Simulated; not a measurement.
A set of 12 reactions (ligand exchange), with CCSD(T)/CBS values in kJ/mol:

```csv
reaction,ΔE
`[Cl][Zr]([Cl])([Cl])[Br]` + `CC(C)N` → `CC(C)[NH][Zr]([Cl])([Cl])[Cl]` + HBr,71.9
`CSSB(O)O` + HBr → `OB(O)Br` + `CSS`,-6.7
`OB(Cl)CCl` + `O=C/C=C\O` → `O[B-]1(Cl)OC=CC=[O+]1` + `CCl`,-107.8
`O[BH][GaH][GeH3]` + H₂Te → `OB[TeH]` + `[GaH2][GeH3]`,-67.3
`CBBC` + `OC=[Se]` → `CBOC=[Se]` + `BC`,-139.2
`[CH3][Al]([F])[CH2][SiH3]` + `CC[TeH]` → `CC[Te][SiH3]` + `[CH3][Al]([CH3])[F]`,-50.5
`O[SiH](O)N[SiH](Cl)Cl` + `CNC` → `CN(C)[SiH](O)O` + `N[SiH](Cl)Cl`,8.9
`C#C[SiH](Cl)OC` + HI → `CO[SiH](Cl)I` + `C#C`,-42.8
`FC[SiH2]O[SiH3]` + CH₃SH → `CS[SiH2]O[SiH3]` + `CF`,-87.4
`O[Si@H](Cl)C[Si@@H](O)F` + `[OH][GeH3]` → `O[SiH](Cl)[O][GeH3]` + `C[SiH](O)F`,-114.2
`CC(F)BF` + `BO` → `BOBF` + `CCF`,-129.4
`CS[SiH2][SiH3]` + `[OH][SbH2]` → `[SiH3][O][SbH2]` + `CS[SiH3]`,-95.2
```

Isolated molecules relaxed with PBE0-D4/def2-TZVP; ΔE leaves out vibrations. CCSD(T)/CBS is the MP2 limit (def2-TZVPP, def2-QZVPP) plus CCSD(T) − MP2 in def2-TZVPP, frozen cores. This one scheme is used for every species. DFT in def2-TZVPP. B3LYP here is the variant with VWN-RPA as its local correlation; programs differ in this. Elements past krypton have def2 core potentials. For Br, Ga, Ge, I, Sb, Se, Te, Zr outer-core shells are correlated without core-valence functions, which leaves a few kJ/mol of doubt a bond. Scalar relativity is left out up to krypton. Each species was taken in one conformer, which may not be the lowest.

Q: Give the mean, mean absolute and largest difference (level minus CCSD(T)/CBS, kJ/mol) for: r2SCAN-D4, B3LYP-D4, ωB97X-V, ωB97M-V, B2PLYP, r2SCAN, PBE0, B3LYP, MP2/def2-TZVPP, CCSD/def2-TZVPP, CCSD(T)/def2-TZVPP, HF/def2-QZVPP, SCS-MP2/def2-QZVPP, MP2/CBS(def2). (Best estimate.)

A: Computed: 
```
             level  mean  mean absolute  largest
         r2SCAN-D4   2.5            3.2     10.5
          B3LYP-D4   1.4            2.0      6.2
           ωB97X-V   1.8            2.8      5.8
           ωB97M-V   1.2            2.5      5.0
            B2PLYP   0.5            3.6      7.2
            r2SCAN   2.7            3.5     11.1
              PBE0   5.3            5.9     17.2
             B3LYP   3.1            5.9     11.2
    MP2/def2-TZVPP  -2.7            3.5     -8.3
   CCSD/def2-TZVPP   0.4            3.9     10.4
CCSD(T)/def2-TZVPP   1.0            2.7     10.3
     HF/def2-QZVPP  -6.3           14.5    -31.4
SCS-MP2/def2-QZVPP  -2.9            3.4    -13.5
     MP2/CBS(def2)  -3.6            4.0     -9.4
```

The largest T1 diagnostic in the set is 0.018, for `O=C/C=C\O` (customary mark 0.02).

CCSD(T)/CBS is a level of theory with its own doubt, and the functionals carry their triple-zeta basis error, so these figures describe this set and don't rank the functionals.

Wall-clock times of runs on species here (2 to 16 atoms): PBE0-D4/def2-TZVPP single point (47 runs), 0.25 to 14 s each on 2 to 8 threads, plus one NVIDIA H100 GPU for 5 of the runs; B97M-V/def2-TZVPP single point (37 runs), 0.85 to 21 s each on 2 to 8 threads, plus one NVIDIA H100 GPU for 2 of the runs; MP2/def2-QZVPP single point (37 runs), 4.6 to 47 s each on 2 to 8 threads, plus one NVIDIA H100 GPU for 5 of the runs; PBE0-D4/def2-TZVP vibrational analysis (37 runs), 1.5 s to 5.2 min each on 2 to 8 threads, plus one NVIDIA H100 GPU for one of the runs. They ran on various AMD EPYC, Arm Neoverse and Intel Xeon processors (where recorded). Some hosts and some GPUs were shared, so the times are rough. The program was a development build.
